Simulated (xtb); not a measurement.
C3H6Cl (SMILES [CH2-]CCCl), charge -1, singlet, at a fixed geometry that is not relaxed for this anion.

Here is a job for xtb.
```
$ xtb mol.xyz --gfn 2 --chrg -1 --vomega --json

# file mol.xyz
10

C      0.04979000    -0.68414400     0.00000000
C      1.52274800    -0.28696800     0.00000000
C     -0.84283900     0.54112100     0.00000000
H     -0.17910800    -1.29391700     0.87920100
H     -0.17910800    -1.29391700    -0.87920100
Cl    -2.57564900     0.09794300     0.00000000
H      1.77204300     0.30590400    -0.88473000
H      1.77204300     0.30590400     0.88473000
H     -0.66995800     1.15403600     0.88646000
H     -0.66995800     1.15403600    -0.88646000
```

### Question
What does this run give for the vertical electron affinity (with the method's empirical shift), vertical ionisation energy (with the method's empirical shift)?

### Answer

The vertical electron affinity (with the method's empirical shift) is -8.09 eV and the vertical ionisation energy (with the method's empirical shift) is 0.66 eV. Both start from the anion: the ionisation energy is for detaching its extra electron, and the affinity is for adding a second one. The dianion is unbound, and the small valence basis can't let the added electron leave, so the strongly negative affinity is a model value and not a measurable one.
